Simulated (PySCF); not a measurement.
Record of a relaxation.

Species: C3H8O3SSi.
Atom-mapped SMILES: `[CH3:1][S@@:2](=[O:3])[CH2:4][C:5](=[O:6])[O:7][SiH3:8]` (hydrogens: H9, H10, H11 on C1; H12, H13 on C4; H14, H15, H16 on Si8)

Computed by this run: PBE0-D3(BJ)/def2-SVP geometry optimisation, gas phase in PySCF; density fitting, grid level 1; the optimiser is geomeTRIC in internal coordinates, started from a GFN2-xTB structure with every atom displaced at random (about 0.01 Å). 11 of its 26 geometries are shown. The frame can shift and turn from step to step; on so coarse a grid that alone can change the energy by a few meV, and forces under 0.02 eV/Å are noise.

Step 0: E = -28064.8706 eV, largest atomic force 2.037 eV/Å
```
atom  x, y, z in Å  |  force x, y, z in eV/Å
C1     -1.878    1.076    0.236   -1.105   0.421   0.913
S2     -1.567   -0.471    1.137    1.175   0.534  -0.588
O3     -2.869   -1.145    1.240   -1.232  -0.743   0.186
C4     -0.663   -1.319   -0.307   -2.016   0.009  -0.294
C5      0.494   -0.523   -0.693    1.059   0.302  -0.065
O6      0.621    0.093   -1.718    0.032   0.162  -0.254
O7      1.419   -0.486    0.281   -1.215  -0.723  -0.091
Si8     2.821    0.422    0.143   -0.447   0.427   0.436
H9     -2.510    1.731    0.897    0.471  -0.599  -0.312
H10    -0.959    1.590    0.028    0.811   0.421  -0.241
H11    -2.445    0.885   -0.676   -0.049  -0.226  -0.256
H12    -0.403   -2.294    0.095    0.140  -0.355   0.174
H13    -1.434   -1.413   -1.131    0.777   0.103   0.773
H14     3.573   -0.071   -0.971    0.812  -0.293  -0.824
H15     3.348    0.090    1.459    0.674   0.150   0.439
H16     2.433    1.832   -0.010    0.115   0.408   0.003
```

Step 2: E = -28065.1216 eV, largest atomic force 0.116 eV/Å
```
atom  x, y, z in Å  |  force x, y, z in eV/Å
C1     -1.976    1.086    0.243   -0.018   0.015   0.018
S2     -1.653   -0.483    1.096    0.012   0.011  -0.070
O3     -2.964   -1.205    1.136   -0.009  -0.036   0.015
C4     -0.706   -1.279   -0.289    0.027   0.099   0.054
C5      0.531   -0.512   -0.639   -0.004  -0.091  -0.035
O6      0.698    0.100   -1.664   -0.018   0.047  -0.029
O7      1.435   -0.524    0.342    0.045  -0.022   0.103
Si8     2.877    0.396    0.143   -0.066  -0.005  -0.054
H9     -2.630    1.656    0.918   -0.001   0.005  -0.005
H10    -1.045    1.641    0.061    0.002  -0.001  -0.001
H11    -2.504    0.874   -0.697    0.009  -0.007   0.001
H12    -0.460   -2.273    0.110   -0.011  -0.011  -0.013
H13    -1.394   -1.354   -1.140    0.004  -0.004   0.001
H14     3.647   -0.112   -1.021    0.012   0.001   0.006
H15     3.601    0.155    1.417    0.006   0.000   0.001
H16     2.526    1.833   -0.008    0.010  -0.001   0.006
```

Step 5: E = -28065.1253 eV, largest atomic force 0.067 eV/Å
```
atom  x, y, z in Å  |  force x, y, z in eV/Å
C1     -2.041    1.083    0.223    0.000   0.004   0.007
S2     -1.671   -0.462    1.100   -0.017   0.012  -0.018
O3     -2.952   -1.237    1.139    0.012   0.002   0.012
C4     -0.693   -1.242   -0.266   -0.015  -0.031  -0.020
C5      0.552   -0.487   -0.602    0.054  -0.030   0.025
O6      0.722    0.152   -1.611   -0.020   0.016   0.012
O7      1.468   -0.540    0.369   -0.039   0.005  -0.028
Si8     2.913    0.367    0.129    0.032   0.006   0.004
H9     -2.722    1.640    0.881    0.001   0.004  -0.003
H10    -1.125    1.665    0.044   -0.005  -0.003  -0.001
H11    -2.549    0.840   -0.721   -0.002  -0.003   0.002
H12    -0.461   -2.242    0.128    0.001   0.012   0.006
H13    -1.366   -1.314   -1.130    0.007   0.003  -0.001
H14     3.644   -0.136   -1.062   -0.003  -0.001  -0.003
H15     3.678    0.099    1.373    0.000   0.000   0.005
H16     2.584    1.812    0.014   -0.006   0.004  -0.001
```

Step 8: E = -28065.1250 eV, largest atomic force 0.479 eV/Å
```
atom  x, y, z in Å  |  force x, y, z in eV/Å
C1     -2.382    0.978   -0.007    0.000   0.087  -0.025
S2     -1.617   -0.232    1.100    0.047   0.019  -0.026
O3     -2.697   -1.186    1.501    0.008  -0.049  -0.045
C4     -0.617   -1.105   -0.209    0.033  -0.026   0.131
C5      0.643   -0.347   -0.496   -0.430   0.134  -0.092
O6      0.729    0.504   -1.352    0.103  -0.036   0.066
O7      1.629   -0.631    0.343    0.464   0.116  -0.024
Si8     3.107    0.270    0.156   -0.356  -0.241   0.057
H9     -3.042    1.593    0.620    0.018   0.004  -0.013
H10    -1.609    1.599   -0.483    0.018  -0.016   0.000
H11    -2.976    0.444   -0.761   -0.009  -0.048   0.024
H12    -0.416   -2.073    0.268    0.015  -0.021  -0.030
H13    -1.237   -1.221   -1.107   -0.003  -0.001   0.012
H14     3.640    0.055   -1.212    0.045   0.029  -0.007
H15     3.979   -0.349    1.185    0.032   0.021   0.001
H16     2.849    1.700    0.462    0.014   0.027  -0.026
```

Step 10: E = -28065.1384 eV, largest atomic force 0.096 eV/Å
```
atom  x, y, z in Å  |  force x, y, z in eV/Å
C1     -2.333    0.983    0.018    0.012   0.032   0.005
S2     -1.661   -0.294    1.114   -0.037  -0.024   0.025
O3     -2.776   -1.251    1.401   -0.008   0.020  -0.031
C4     -0.624   -1.125   -0.182    0.037   0.006   0.031
C5      0.616   -0.337   -0.462   -0.027  -0.011  -0.046
O6      0.688    0.529   -1.303    0.008   0.021   0.016
O7      1.631   -0.626    0.349    0.080   0.010  -0.052
Si8     3.083    0.285    0.127   -0.058  -0.022   0.042
H9     -3.009    1.596    0.629    0.006   0.000   0.010
H10    -1.516    1.594   -0.393   -0.011  -0.017  -0.013
H11    -2.897    0.484   -0.782   -0.014  -0.007   0.013
H12    -0.405   -2.106    0.261    0.018   0.023   0.018
H13    -1.241   -1.224   -1.083   -0.007  -0.031  -0.007
H14     3.622    0.054   -1.238   -0.002   0.001  -0.005
H15     3.986   -0.284    1.159   -0.002  -0.002   0.001
H16     2.817    1.723    0.392    0.005   0.002  -0.005
```

Step 12: E = -28065.1482 eV, largest atomic force 0.098 eV/Å
```
atom  x, y, z in Å  |  force x, y, z in eV/Å
C1     -2.412    0.926   -0.042    0.018  -0.023   0.000
S2     -1.678   -0.256    1.119   -0.015  -0.029   0.011
O3     -2.745   -1.251    1.457    0.004   0.011  -0.008
C4     -0.592   -1.105   -0.130   -0.011   0.087  -0.028
C5      0.624   -0.282   -0.417    0.080  -0.016  -0.008
O6      0.635    0.678   -1.153   -0.024   0.006   0.005
O7      1.702   -0.661    0.268   -0.088  -0.042   0.004
Si8     3.126    0.291    0.101    0.076   0.048  -0.019
H9     -3.061    1.590    0.546    0.002   0.002   0.007
H10    -1.618    1.492   -0.548   -0.003   0.006  -0.006
H11    -3.015    0.349   -0.758   -0.007   0.003   0.004
H12    -0.347   -2.063    0.344    0.001  -0.001   0.024
H13    -1.192   -1.250   -1.038   -0.007  -0.039   0.011
H14     3.601    0.257   -1.306   -0.006  -0.004   0.003
H15     4.088   -0.395    1.001   -0.009  -0.001  -0.002
H16     2.864    1.679    0.565   -0.012  -0.007   0.002
```

Step 15: E = -28065.1524 eV, largest atomic force 0.075 eV/Å
```
atom  x, y, z in Å  |  force x, y, z in eV/Å
C1     -2.492    0.863   -0.070    0.001   0.003  -0.014
S2     -1.684   -0.197    1.156    0.006   0.041  -0.003
O3     -2.693   -1.221    1.570   -0.024  -0.019   0.026
C4     -0.563   -1.067   -0.042   -0.012  -0.067   0.031
C5      0.630   -0.221   -0.357   -0.018  -0.019  -0.032
O6      0.571    0.830   -0.954    0.018   0.015   0.003
O7      1.769   -0.697    0.135    0.024   0.029   0.015
Si8     3.178    0.289   -0.015   -0.028  -0.018  -0.006
H9     -3.122    1.576    0.479   -0.004  -0.015   0.013
H10    -1.729    1.385   -0.664   -0.004   0.004   0.004
H11    -3.121    0.206   -0.689    0.016   0.007  -0.011
H12    -0.289   -1.992    0.480    0.000   0.012   0.003
H13    -1.154   -1.298   -0.939    0.011   0.025  -0.013
H14     3.520    0.482   -1.447   -0.002   0.000  -0.005
H15     4.214   -0.519    0.676    0.007   0.000  -0.003
H16     2.948    1.578    0.688    0.009   0.001  -0.008
```

Step 18: E = -28065.1565 eV, largest atomic force 0.149 eV/Å
```
atom  x, y, z in Å  |  force x, y, z in eV/Å
C1     -2.524    0.862   -0.003    0.006   0.011   0.016
S2     -1.709   -0.158    1.250    0.005  -0.004   0.001
O3     -2.701   -1.198    1.672    0.005   0.025  -0.010
C4     -0.556   -1.031    0.091    0.027  -0.014  -0.014
C5      0.629   -0.182   -0.259   -0.094   0.045   0.016
O6      0.544    0.908   -0.780    0.017  -0.033  -0.009
O7      1.796   -0.708    0.089    0.134   0.057  -0.032
Si8     3.205    0.244   -0.248   -0.095  -0.099   0.043
H9     -3.228    1.515    0.531   -0.007  -0.007  -0.004
H10    -1.766    1.449   -0.541   -0.003  -0.003  -0.005
H11    -3.074    0.184   -0.672   -0.001  -0.003  -0.005
H12    -0.269   -1.941    0.631    0.005   0.002   0.012
H13    -1.130   -1.297   -0.809   -0.006   0.002   0.010
H14     3.325    0.456   -1.712    0.003   0.011  -0.004
H15     4.302   -0.621    0.257   -0.001   0.005  -0.004
H16     3.138    1.519    0.511    0.005   0.006  -0.009
```

Step 20: E = -28065.1590 eV, largest atomic force 0.071 eV/Å
```
atom  x, y, z in Å  |  force x, y, z in eV/Å
C1     -2.538    0.874    0.049   -0.002  -0.005  -0.016
S2     -1.704   -0.104    1.321    0.034  -0.009   0.004
O3     -2.686   -1.141    1.771    0.008   0.007  -0.004
C4     -0.545   -1.002    0.188   -0.025   0.045   0.012
C5      0.623   -0.157   -0.224   -0.058   0.038   0.017
O6      0.520    0.949   -0.705    0.019  -0.022   0.000
O7      1.803   -0.719    0.011    0.037  -0.005  -0.005
Si8     3.211    0.187   -0.415   -0.028  -0.019  -0.007
H9     -3.281    1.489    0.574    0.006   0.012  -0.009
H10    -1.799    1.495   -0.476    0.000   0.006   0.001
H11    -3.047    0.176   -0.630   -0.002  -0.008   0.004
H12    -0.232   -1.881    0.765   -0.008  -0.020  -0.005
H13    -1.129   -1.320   -0.688    0.005  -0.022   0.007
H14     3.201    0.467   -1.874    0.009  -0.002   0.002
H15     4.310   -0.744   -0.056    0.008   0.004   0.001
H16     3.275    1.430    0.396   -0.004  -0.001  -0.001
```

Step 22: E = -28065.1592 eV, largest atomic force 0.037 eV/Å
```
atom  x, y, z in Å  |  force x, y, z in eV/Å
C1     -2.527    0.910    0.085   -0.011   0.007  -0.016
S2     -1.684   -0.035    1.375    0.000   0.003   0.001
O3     -2.668   -1.053    1.864    0.001  -0.004   0.002
C4     -0.547   -0.975    0.262   -0.014  -0.003   0.020
C5      0.617   -0.154   -0.204    0.011  -0.016   0.018
O6      0.521    0.964   -0.656    0.007   0.013  -0.008
O7      1.791   -0.760   -0.058   -0.023  -0.021   0.000
Si8     3.199    0.112   -0.542    0.014   0.034  -0.005
H9     -3.282    1.520    0.600    0.007   0.009  -0.003
H10    -1.798    1.538   -0.445    0.004  -0.005  -0.004
H11    -3.023    0.195   -0.587    0.000  -0.003   0.005
H12    -0.225   -1.834    0.864   -0.002   0.000  -0.003
H13    -1.145   -1.337   -0.589    0.002   0.005  -0.003
H14     3.116    0.445   -1.987    0.003  -0.013  -0.001
H15     4.290   -0.861   -0.278    0.001  -0.002   0.000
H16     3.348    1.325    0.303    0.000  -0.003  -0.004
```

Step 25: E = -28065.1597 eV, largest atomic force 0.026 eV/Å
```
atom  x, y, z in Å  |  force x, y, z in eV/Å
C1     -2.514    0.941    0.081    0.001   0.003   0.001
S2     -1.681   -0.001    1.382   -0.017   0.008   0.004
O3     -2.675   -1.003    1.883    0.005   0.003  -0.008
C4     -0.559   -0.966    0.276    0.021  -0.015   0.002
C5      0.617   -0.166   -0.197   -0.007   0.012  -0.001
O6      0.537    0.952   -0.653    0.004  -0.007   0.001
O7      1.782   -0.788   -0.055   -0.006  -0.006   0.003
Si8     3.195    0.071   -0.555    0.003   0.001  -0.001
H9     -3.260    1.568    0.588    0.003   0.005  -0.001
H10    -1.776    1.551   -0.456    0.002  -0.008  -0.007
H11    -3.020    0.224   -0.581   -0.005   0.001   0.001
H12    -0.251   -1.826    0.884    0.002   0.001   0.006
H13    -1.160   -1.326   -0.573   -0.003   0.008  -0.001
H14     3.111    0.378   -2.006   -0.001  -0.005   0.000
H15     4.281   -0.904   -0.279   -0.001   0.000   0.002
H16     3.354    1.296    0.270    0.000  -0.001  -0.001
```

Question: Summarise the path.

Answer: The energy falls by 0.2891 eV from step 0 to step 25; nine tenths of that is first reached at step 9. It rises by more than 0.2 meV at step 8. The largest force goes from 2.037 to 0.026 eV/Å. Among the bonds S2–C4 changes most (a near tie, within 0.001 Å, with another), from 1.902 to 1.847 Å; the atoms move by 0.926 Å rms after alignment.

The cost below is that of the whole optimisation. Time: 9.4 min wall; peak memory 0.64 GiB. Hardware: one thread, Arm Neoverse N1 (aarch64), shared host with 64 logical CPUs at a one-minute load of 60.
